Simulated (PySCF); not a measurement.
A series of related molecules

The calculation used PySCF 2.14.0, TDDFT CAM-B3LYP/aug-cc-pVDZ excited states, vertical, gas phase. Geometry: PBE0-D3(BJ)/def2-SVP.

Each molecule in one low-energy conformer.

Q: How does the largest two-photon cross section among the few lowest singlets (linear parallel light, single beam, Lorentzian half width 0.1 eV, states within 0.08 eV summed) change along this series?
- FC(F)(F)C([SiH3])=C=C[SiH3] (H replaced by CF3)
- CB(C)C([SiH3])=C=C[SiH3] (H replaced by B(CH3)2)
- COC([SiH3])=C=C[SiH3] (H replaced by OCH3)

A: 
```tsv
molecule	S1 (eV)	f(S1)	largest σ (GM)	at photon λ (nm)
FC(F)(F)C([SiH3])=C=C[SiH3]	5.53	0.001	0.8	359
CB(C)C([SiH3])=C=C[SiH3]	4.55	0.001	1.4	433
COC([SiH3])=C=C[SiH3]	4.23	0.001	3.1	387
```
The largest two-photon cross section among the few lowest singlets (linear parallel light, single beam, Lorentzian half width 0.1 eV, states within 0.08 eV summed) is lowest for FC(F)(F)C([SiH3])=C=C[SiH3] and highest for COC([SiH3])=C=C[SiH3].

Run times: 3 timed runs behind this (inputs of 16 to 21 atoms) needed 95 s to 2.7 min of wall time each, on one thread of Arm Neoverse V1. The hosts were shared with other jobs, which can slow a run.
